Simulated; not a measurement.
The numbers below are computed, except where a source is named.
Problem. The table gives one normalised radial function P(r) = r R(r) of Bh3+ in [Rn] 5f14 6d4 (r in bohr). Code: a radial shooting solver on a logarithmic mesh with Libxc functionals. Model: scalar-relativistic Kohn-Sham, SCAN, spin-polarised, spherical densities, finite nucleus; open shells are filled with parallel spins first (spin-orbit coupling, left out, can overturn this in heavy ions); meta-GGA in the generalised Kohn-Sham scheme; Fermi nuclear charge, rms radius 5.97 fm (estimated from 0.836 A^(1/3) + 0.57 fm).

r,P
0.00116,0.1286
0.001815,0.1539
0.002864,0.1716
0.004483,0.1670
0.007073,0.1180
0.01107,0.0070
0.01733,-0.1502
0.02734,-0.2485
0.04279,-0.0995
0.06751,0.2666
0.1057,0.2334
0.1667,-0.3921
0.2609,-0.1247
0.4084,0.6737
0.6444,-0.3636
1.009,-1.1876
1.591,-0.5410
2.491,-0.0696
3.929,-0.0016
6.15,0.0000

Which n and l does it have? It may be an empty orbital.

Solution. n = 6, l = 0: the number of nodes gives n - l - 1 = 5, the rise at small r (about r^(l+1), flatter next to the nucleus through relativity) gives l, and the extent must fit the shell. The curve is that of 6s up; the table hardly tells the two spins apart. 6s up: eigenvalue -126.18 eV, 5 radial nodes at r = 0.0113, 0.0488, 0.127, 0.276, 0.579 bohr, <r> = 1.06 bohr, 90 % of the charge inside 1.50 bohr.

Run time: the calculation behind this took 0.25 s (wall time) on one thread (processor not recorded).
